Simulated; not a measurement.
The numbers below are computed, except where a source is named.
All-electron atom: the radium ion Ra4+ in [Hg] 6p4 (the NIST ground configuration). Level of theory: Dirac Kohn-Sham, PBE, spin-unpolarised, spherical densities, finite nucleus; open shells fill j = l - 1/2 first; Fermi nuclear charge, rms radius 5.7211 fm (a radial shooting solver on a logarithmic mesh with Libxc functionals).

Radial electron density D(r) = 4 pi r^2 rho(r):

r (bohr)  D(r) (e/bohr)
0.001865          40.65
0.002154          48.20
0.002507          57.19
0.002895          66.62
0.003371          77.36
0.003893          88.03
0.004496          98.78
0.005234          109.7
0.006044          118.9
0.007037          126.6
0.008126          131.5
0.009461          133.4
0.01093           132.2
0.01272           128.3
0.01469           123.3
0.0171            118.8
0.01975           117.5
0.02299           121.2
0.02655           130.3
0.03067           143.4
0.0357            157.7
0.04123           166.8
0.048             167.4
0.05543           159.0
0.06453           145.3
0.07452           136.0
0.08676           137.1
0.1002            148.1
0.1166            160.0
0.1347            159.2
0.1556            141.9
0.1811            115.2
0.2092            98.23
0.2435            98.93
0.2812            109.5
0.3274            112.8
0.3781            99.15
0.4402            73.41
0.5083            51.50
0.5918            38.93
0.6834            34.47
0.7956            30.82
0.9189            25.20
1.061             18.57
1.235             12.79
1.427             9.202
1.661             6.687
1.918             4.715
2.233             2.842
2.579             1.463
3.002            0.5774
3.467            0.1872
4.036           0.04202
4.662          0.007281
5.427         0.0007626

D(r) has 4 maxima, at r = 0.00954, 0.0450, 0.124, 0.315 bohr, and minima at 0.0193, 0.0795, 0.223 bohr, inside which lie 2.06, 10.97, 30.05 electrons.

Cost: the run behind this needed 0.18 s of wall time on one thread (processor not recorded).
